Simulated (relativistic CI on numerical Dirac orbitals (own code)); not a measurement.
Radial parameters of Mc68+

Calculated at this level of theory: Dirac-Coulomb-Breit CI, KLI orbitals optimised for each configuration, a model potential for QED, unscaled Slater integrals (own radial code, finite nucleus).

Slater integrals F^k, G^k are unscaled and averaged over j, outside the closed core [Ar] 3d10; ζ comes from projecting the Hamiltonian with its Breit term on Σ l·s of the shell.

- 4s2 4p6 4d10 4f: ζ(4f) = 123680 cm⁻¹; <r>(4f) = 0.2127, <r^2>(4f) = 0.05107 (bohr units).
- 4s2 4p6 4d9 4f2: ζ(4d) = 544160, F^2(4f,4f) = 504880, F^4(4f,4f) = 332650, F^6(4f,4f) = 244470, F^2(4d,4f) = 431340, F^4(4d,4f) = 278840, G^1(4d,4f) = 413490, G^3(4d,4f) = 293070, G^5(4d,4f) = 217770, ζ(4f) = 123070 cm⁻¹; <r>(4d) = 0.2326, <r^2>(4d) = 0.06212, <r>(4f) = 0.2129, <r^2>(4f) = 0.05117 (bohr units).
- 4s2 4p5 4d10 4f2: ζ(4p) = 5.4555e+06, F^2(4f,4f) = 504920, F^4(4f,4f) = 332670, F^6(4f,4f) = 244490, F^2(4p,4f) = 443050, G^2(4p,4f) = 340780, G^4(4p,4f) = 252410, ζ(4f) = 122810 cm⁻¹; <r>(4p) = 0.2272, <r^2>(4p) = 0.05913, <r>(4f) = 0.2129, <r^2>(4f) = 0.05116 (bohr units).

Averages of the first 10 configurations, taken without configuration mixing, which lowers the lowest level and can move excited configurations by several eV; other configurations of the list can lie among them:

```
     Configuration  Parity  States  Average energy above the lowest level (eV)
   4s2 4p6 4d10 4f     odd      14                                        31.6
   4s2 4p6 4d9 4f2    even     910                                       547.4
  4s2 4p5 4d10 4f2     odd     546                                      1366.9
   4s2 4p6 4d10 5s    even       2                                       862.0
  4s2 4p4 4d10 4f3     odd    5460                                      2704.4
   4s2 4p6 4d10 5p     odd       6                                      1266.2
 4s2 4p6 4d9 4f 5s     odd     280                                      1371.9
   4s 4p6 4d10 4f2    even     182                                      2293.7
4s2 4p6 4d8 4f2 5s    even    8190                                      1886.8
   4s2 4p6 4d10 5d    even      10                                      1628.7
```

The calculation behind this took 2.6 s of wall time on one thread (processor not recorded).
